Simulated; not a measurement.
Basis sets compared for Cu(acac)(CNMe) (C₇H₁₀CuNO₂). The state is a singlet with charge 0. Geometry r2SCAN-D4/def2-SVP. The program on 4 threads of Intel Xeon on a shared host; times are rough, and most runs start from earlier orbitals.

Cartesian coordinates in Å:
```
Cu 0.5536 0.5848 -0.5366
O -0.0367 -1.2544 -0.7829
C -0.7837 -1.8799 0.0333
C -1.1181 -3.3011 -0.3558
C -1.3073 -1.3596 1.2373
C -1.0792 -0.0540 1.7248
C -1.7068 0.3569 3.0364
O -0.3755 0.8384 1.1558
H -1.7607 -3.8105 0.3748
H -1.6146 -3.2972 -1.3395
H -0.1823 -3.8696 -0.4795
H -1.9375 -2.0186 1.8385
H -2.3290 -0.4296 3.4841
H -2.3159 1.2609 2.8764
H -0.9095 0.6375 3.7437
C 1.5878 1.6604 -1.5156
N 2.2750 2.3704 -2.1606
C 3.0924 3.2191 -2.9261
H 3.1493 4.2196 -2.4679
H 2.6876 3.3210 -3.9454
H 4.1109 2.8055 -2.9952
```

Binding counts from free atoms (Cu doublet, O triplet, C triplet, H doublet, N quartet) in the same basis, without a counterpoise term.

```
           level  functions  energy (Eh)  HOMO (eV)  LUMO (eV)  binding per atom (eV)  wall time
 PBE-D4/def2-SVP        221   -2117.1453      -4.27      -1.26                   4.70        3 s
PBE0-D4/def2-SVP        221   -2117.1628      -5.65      -0.31                   4.56      4.9 s
```

(1) Estimate the rows for PBE-D4/def2-TZVP, PBE0-D4/def2-TZVP.

## Answers

(1) 
```tsv
level	functions	energy (Eh)	HOMO (eV)	LUMO (eV)	binding per atom (eV)	wall time
PBE-D4/def2-TZVP	415	-2117.9229	-4.48	-1.52	4.61	6.5 s
PBE0-D4/def2-TZVP	415	-2117.9261	-5.81	-0.52	4.47	13 s
```
